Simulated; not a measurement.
Values are calculated unless marked as measured or tabulated.
Cn, 112 electrons, occupied as [Rn] 5f14 6d10 7s1 7p1 (a chosen configuration; the ground configuration is not known). Level of theory: Dirac Kohn-Sham, AM05, spin-unpolarised, spherical densities, point nucleus; open shells fill j = l - 1/2 first (a radial shooting solver on a logarithmic mesh with Libxc functionals).

Unscreened Slater integrals over Kohn-Sham orbitals (eV). Large and small components are both included. Empty in this configuration: 7p3/2.

| integral | value |
|---|---|
| F0(7p1/2,7p1/2) | 7.7204 |
| F0(7p1/2,6d5/2) | 9.3393 |
| G3(7p1/2,6d5/2) | 2.0890 |
| F0(7p1/2,7s1/2) | 8.6983 |
| G1(7p1/2,7s1/2) | 5.4672 |
| F0(7p1/2,6d3/2) | 9.4895 |
| G1(7p1/2,6d3/2) | 2.5277 |
| F0(7p1/2,7p3/2) | 5.8333 |
| G2(7p1/2,7p3/2) | 2.3509 |
| F0(6d5/2,6d5/2) | 13.701 |
| F2(6d5/2,6d5/2) | 7.1523 |
| F4(6d5/2,6d5/2) | 4.7458 |
| F0(6d5/2,7s1/2) | 11.415 |
| G2(6d5/2,7s1/2) | 4.3022 |
| F0(6d5/2,6d3/2) | 14.270 |
| F2(6d5/2,6d3/2) | 7.4457 |
| G2(6d5/2,6d3/2) | 7.3984 |
| G4(6d5/2,6d3/2) | 4.9262 |
| F0(6d5/2,7p3/2) | 6.3869 |
| F2(6d5/2,7p3/2) | 1.7008 |
| G1(6d5/2,7p3/2) | 0.80462 |
| G3(6d5/2,7p3/2) | 0.59285 |
| F0(7s1/2,7s1/2) | 10.207 |
| F0(7s1/2,6d3/2) | 11.700 |
| G2(7s1/2,6d3/2) | 3.8105 |
| F0(7s1/2,7p3/2) | 6.2010 |
| G1(7s1/2,7p3/2) | 2.0452 |
| F0(6d3/2,6d3/2) | 14.921 |
| F2(6d3/2,6d3/2) | 7.8545 |
| F0(6d3/2,7p3/2) | 6.4318 |
| F2(6d3/2,7p3/2) | 1.5401 |
| G1(6d3/2,7p3/2) | 0.56560 |
| G3(6d3/2,7p3/2) | 0.44813 |
| F0(7p3/2,7p3/2) | 4.8856 |
| F2(7p3/2,7p3/2) | 2.4476 |

Time and hardware: the run behind this took 0.34 s of wall time on one thread of Arm Neoverse N1. The host was shared, so the time is rough.
